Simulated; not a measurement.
Polarisability of the lead ion Pb2+, [Hg], at imaginary frequency. Calculated with a radial shooting solver on a logarithmic mesh with Libxc functionals: scalar-relativistic Kohn-Sham, LB94 model potential, spin-polarised, spherical densities, finite nucleus; Fermi nuclear charge, rms radius 5.5012 fm. Response by self-consistent Sternheimer equations with the Hartree and adiabatic LDA kernel, the relativistic mass of each level held fixed and spin-orbit coupling left out.

w (hartree),alpha1(iw) (bohr^3),alpha2(iw) (bohr^5)
0.00266,11.90,37.77
0.0143,11.89,37.76
0.0360,11.85,37.71
0.0697,11.73,37.53
0.118,11.42,37.11
0.186,10.82,36.17
0.280,9.792,34.36
0.413,8.341,31.17
0.605,6.648,26.28
0.892,4.966,19.98
1.35,3.446,13.40
2.12,2.134,7.792
3.59,1.089,3.752
6.94,0.4139,1.310
17.5,0.1006,0.2474

Static values: alpha1 = 11.90 bohr^3 (1.763 angstrom^3; uncoupled 23.29), alpha2 = 37.77 bohr^5, alpha3 = 285.4 bohr^7. C6 = 81.32, C8 = 1458, triple-dipole C9 = 649.2 atomic units. One-pole (London) frequency 4 C6 / (3 alpha1^2) = 0.766 hartree, against 1.271 for minus the highest occupied eigenvalue.

Cost: the run behind this took 1.5 s on one thread (processor not recorded).
